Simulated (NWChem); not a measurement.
|  | SMILES | formula | geometry optimised at |
|---|---|---|---|
| A | C=C([SiH3])Cl | C2H5ClSi | PBE-D3(BJ)/def2-SVP |
| B | C1OCC=1 | C3H4O | PBE-D3(BJ)/def2-SVP |
| C | [SiH3][GaH][SiH3] | GaSi2H7 | B3LYP/6-31G* (spherical d) |
| D | F[SiH2][Si@@H](N)F | Si2NH5F2 | B3LYP/6-31G* (spherical d) |

Task: Rank by dipole moment, lowest first, as NWChem gives it at B3LYP/6-31G*. Flexible species stand in one conformer each, which need not be the lowest.

Result: C (0.01 D), B (1.30 D), A (1.56 D), D (1.90 D)
